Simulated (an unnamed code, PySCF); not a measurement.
C2H3ClF2Si, SMILES F/C=C\[Si@H](F)Cl. Atoms are numbered in the order given.

```xyz
9

F     -2.4209    -1.0139    -0.9475
C     -2.3257     0.0685    -0.1866
C     -1.1662     0.5055     0.3027
Si     0.4644    -0.2975    -0.0157
F      0.9223    -1.1512     1.2824
Cl     1.8642     1.1867    -0.2698
H     -3.3027     0.5366    -0.0225
H     -1.2118     1.4079     0.9197
H      0.4846    -1.2018    -1.1837
```

Geometry: PBE0-D3(BJ)/def2-SVP. The structure was generated by enumeration; whether it is a known compound was not checked. The values are those of a single conformer.

Two levels are set side by side: PBE-D3(BJ)/def2-SVP (unnamed code) and PBE0-D3(BJ)/def2-SVP (unnamed code). Each level has its own optimised geometry; the coordinates shown are those of the second. Frequencies come from the Hessian of PySCF at each geometry. Differences are taken from unrounded values.

```json
[
 {"quantity": "mean bond length (Å)", "PBE0-D3(BJ)": "1.481"},
 {"quantity": "bond F1–C2 (Å)", "PBE0-D3(BJ)": "1.326"},
 {"quantity": "bond C2–C3 (Å)", "PBE0-D3(BJ)": "1.332"},
 {"quantity": "bond C3–Si4 (Å)", "PBE0-D3(BJ)": "1.845"},
 {"quantity": "bond Si4–F5 (Å)", "PBE0-D3(BJ)": "1.620"},
 {"quantity": "bond Si4–Cl6 (Å)", "PBE0-D3(BJ)": "2.056"},
 {"quantity": "bond C2–H7 (Å)", "PBE0-D3(BJ)": "1.096"},
 {"quantity": "bond C3–H8 (Å)", "PBE0-D3(BJ)": "1.094"},
 {"quantity": "bond Si4–H9 (Å)", "PBE0-D3(BJ)": "1.477"},
 {"quantity": "highest harmonic wavenumber (cm⁻¹)", "PBE0-D3(BJ)": "3224"},
 {"quantity": "mean harmonic wavenumber (cm⁻¹)", "PBE0-D3(BJ)": "1034"},
 {"quantity": "zero-point energy (kcal/mol)", "PBE0-D3(BJ)": "31.03"}
]
```

Problem. What does PBE-D3(BJ) give, and how far is it from PBE0-D3(BJ)? (Estimate from the structure and the level; the computed values follow.)

Solution. 
| quantity | PBE-D3(BJ) | PBE-D3(BJ) minus PBE0-D3(BJ) |
|---|---|---|
| mean bond length (Å) | 1.493 | 0.012 |
| bond F1–C2 (Å) | 1.342 | 0.015 |
| bond C2–C3 (Å) | 1.344 | 0.011 |
| bond C3–Si4 (Å) | 1.855 | 0.010 |
| bond Si4–F5 (Å) | 1.636 | 0.016 |
| bond Si4–Cl6 (Å) | 2.071 | 0.015 |
| bond C2–H7 (Å) | 1.105 | 0.009 |
| bond C3–H8 (Å) | 1.102 | 0.008 |
| bond Si4–H9 (Å) | 1.490 | 0.013 |
| highest harmonic wavenumber (cm⁻¹) | 3131 | -93 |
| mean harmonic wavenumber (cm⁻¹) | 995 | -39 |
| zero-point energy (kcal/mol) | 29.87 | -1.16 |

Exact exchange shortens and stiffens bonds; PBE has none. Differences between two approximate levels are no errors against the true value.
